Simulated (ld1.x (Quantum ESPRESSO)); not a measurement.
## LDA (PZ) ultrasoft dataset for radon (Rn), scalar-relativistic all-electron reference.

| Quantity | Value |
| --- | --- |
| Element | Rn (Z = 86) |
| Generator | ld1.x (Quantum ESPRESSO) 7.5 |
| Type | ultrasoft |
| Functional | LDA (PZ) |
| Relativity | scalar-relativistic |
| Frozen core | [Xe] 4f14 5d10 |
| Valence charge | 8 |
| Reference configuration | 6s2 6p6 |
| Partial waves | 6s (bound): rcut 0.75, rcutus 0.90 bohr; 6s channel at 3.05 Ry: rcut 0.75, rcutus 0.90 bohr; 6p (bound): rcut 1.70, rcutus 1.80 bohr; 6p channel at 2.45 Ry: rcut 1.70, rcutus 1.80 bohr; 6d channel at 0.25 Ry: rcut 1.50, rcutus 1.85 bohr |
| Local potential | all-electron potential smoothed inside 1.15 bohr (lloc = -1) |
| Core correction | none |
| Augmentation charge | built from norm-conserving waves at rcut, not smoothed further |

All-electron outer shells of the reference configuration (LDA (PZ), scalar-relativistic, ld1.x):

```
shell  level (eV)  outermost node (bohr)  outermost maximum (bohr)
   5p     -127.86                   0.45                      0.81
   5d      -46.39                   0.48                      0.94
   6s      -22.17                   0.90                      1.64
   6p       -7.90                   1.04                      2.06
```

Question: Does the generator finish with these settings?

Answer: No. ld1.x (Quantum ESPRESSO) 7.5 stopped with "run_pseudo: Errors in PS-KS equation": the pseudo-atom solver did not find the valence states with the expected number of nodes, which is the usual sign of a ghost state. The 6s radius of 0.75 bohr lies inside the outermost node of the all-electron wave at 0.90 bohr. Before that it printed "Warning: n=1, l=0 expected 0 nodes, found 1".

The calculation behind this lasted 0.72 s of wall time on one thread (processor not recorded).
